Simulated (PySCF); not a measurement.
A survey of ¹⁹F NMR shifts

Relativity neglected, one conformer, averaged over atoms made equivalent by symmetry, fast rotation or ring inversion, no solvent model. Structure optimised with GFN2-xTB; NMR shieldings at PBE0/pcSseg-1/GIAO; PySCF 2.14.

Shieldings were converted by a linear fit to measured shifts: ¹⁹F (scatter 6.0 ppm rms, 7.0 ppm with the 5 outliers that the fit left out vs CFCl3, solution or neat liquid, with a term for F on sp3 carbon). Occasional misses reach two or three times the rms, and more in compound classes unlike the fitted ones.

Question: Give the ¹⁹F shifts of `COC1=C(C=O)OC1(F)F`, `C[C@](F)(CC(F)(F)F)C(=O)Cl`, `C=C(OCF)C(F)(F)F`, `O=C(F)CCC(F)(F)F`.

Answer: 
```
                                                                  compound                           environment  δ (ppm)
                                                        COC1=C(C=O)OC1(F)F          fluorine of a CF2 group (×2)    -90.4
[CH3:1][C@:2]([F:3])([CH2:4][C:5]([F:6])([F:7])[F:8])[C:9](=[O:10])[Cl:11]  F6/7/8: fluorine of a CF3 group (×3)    -62.2
[CH3:1][C@:2]([F:3])([CH2:4][C:5]([F:6])([F:7])[F:8])[C:9](=[O:10])[Cl:11]         F3: fluorine on an sp3 carbon   -151.5
                  [CH2:1]=[C:2]([O:3][CH2:4][F:5])[C:6]([F:7])([F:8])[F:9]  F7/8/9: fluorine of a CF3 group (×3)    -73.1
                  [CH2:1]=[C:2]([O:3][CH2:4][F:5])[C:6]([F:7])([F:8])[F:9]         F5: fluorine on an sp3 carbon   -169.1
                  [O:1]=[C:2]([F:3])[CH2:4][CH2:5][C:6]([F:7])([F:8])[F:9]              F3: fluorine bonded to C     40.5
                  [O:1]=[C:2]([F:3])[CH2:4][CH2:5][C:6]([F:7])([F:8])[F:9]  F7/8/9: fluorine of a CF3 group (×3)    -70.2
```

Question: Order these by ¹⁹F shift, lowest first.
A. O=C1OCC=C1OC(F)F
B. FC([SiH3])([SiH3])CO[SiH3]
C. CCSCF
D. Cc1cpc([SiH3])c(F)n1

Answer: B (-215.6 ppm, fluorine on an sp3 carbon), C (-180.5 ppm, fluorine on an sp3 carbon), A (-84.7 ppm, fluorine of a CF2 group), D (-34.7 ppm, aryl fluorine).

Run times: 8 timed runs behind this (PBE0/pcSseg-1 NMR shielding; inputs of 12 to 18 atoms) took 20 s to 2.2 min of wall time each (median 46 s), on one thread of various Arm Neoverse processors (where recorded). Some hosts were shared with other jobs.
